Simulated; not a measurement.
Species: InF (charge 0, singlet). 
Structure (B3LYP-D3(BJ)/def2-TZVP minimum search):
SMILES: [F][In]
```xyz
2

In     0.0000     0.0000    -0.3120
F      0.0000     0.0000     1.6989
```
Charge 0, spin multiplicity 1.

Property: vertical triplet-singlet gap (E(triplet) - E(singlet); each state is the SCF solution reached for its spin), in kcal/mol. Conventions: valence correlation only, UHF/UKS for unpaired electrons, spin-orbit terms neglected. Frozen are the shells of the preceding noble gas and the d and f shells that filled before the atom's block. Past Kr the def2 sets carry scalar-relativistic core potentials. CBS(X,Y): correlation extrapolated as X^-3; Hartree-Fock from the larger set. [CCSD(T)-MP2]/basis is that difference in the basis named.

```
level                                                        program  vertical triplet-singlet gap (kcal/mol)
-----------------------------------------------------------  -------  ---------------------------------------
HF/def2-SVPD                                                 unnamed                                      [?]
HF/def2-QZVPPD                                               unnamed                                     64.4
PBE/def2-TZVPD                                               unnamed                                     89.4
MP2/def2-TZVPPD                                              unnamed                                      [?]
CCSD/def2-TZVPPD                                             unnamed                                     80.2
CCSD/CBS(def2-TZVPPD,def2-QZVPPD)                            unnamed                                     80.6
CCSD(T)/def2-SVPD                                            unnamed                                     80.6
CCSD(T)/def2-QZVPPD                                          unnamed                                     80.5
RI-MP2/CBS(def2-TZVPPD,def2-QZVPPD)+[CCSD(T)-MP2]/def2-SVPD  unnamed                                      [?]
CCSD(T)/CBS(def2-TZVPPD,def2-QZVPPD)                         unnamed                                     80.7
```

Task: Fill in the missing entries.

Result: 
- HF/def2-SVPD, vertical triplet-singlet gap (kcal/mol): 65.5
- MP2/def2-TZVPPD, vertical triplet-singlet gap (kcal/mol): 77.0
- RI-MP2/CBS(def2-TZVPPD,def2-QZVPPD)+[CCSD(T)-MP2]/def2-SVPD, vertical triplet-singlet gap (kcal/mol): 82.1
